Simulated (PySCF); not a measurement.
CH3O2, charge +1, singlet, geometry from GFN2-xTB.

PySCF was given this input:
```python
from pyscf import gto, scf, dft, tdscf

mol = gto.M(
    atom='''
O    -0.996704   -0.486791   -0.020502
C     0.162609    0.529378   -0.007031
O     1.224370    0.115755    0.112384
H    -0.703626   -1.428893   -0.052034
H    -0.301851    1.512574   -0.077054
H    -1.791505   -0.291660   -0.563782
''',
    basis='6-31+g*',
    charge=1,
    spin=0,
    verbose=4,
)

mf = dft.RKS(mol)
mf.xc = 'b3lyp'
mf.kernel()
td = mf.TDA()
td.nstates = 5
td.kernel()
td.analyze()
```

### Question
What does this run give for the nuclear repulsion energy, excitation energies found, HOMO-LUMO gap, lowest excitation energy found, total energy?

### Answer

```json
{
  "nuclear_repulsion_energy": "75.6051 Eh",
  "excitation_energies_found": "6.44, 8.59, 9.69, 10.16, 10.47 eV",
  "HOMO-LUMO gap": "8.49 eV",
  "lowest_excitation_energy_found": "6.44 eV",
  "total_energy": "-190.014351 Ha"
}
```
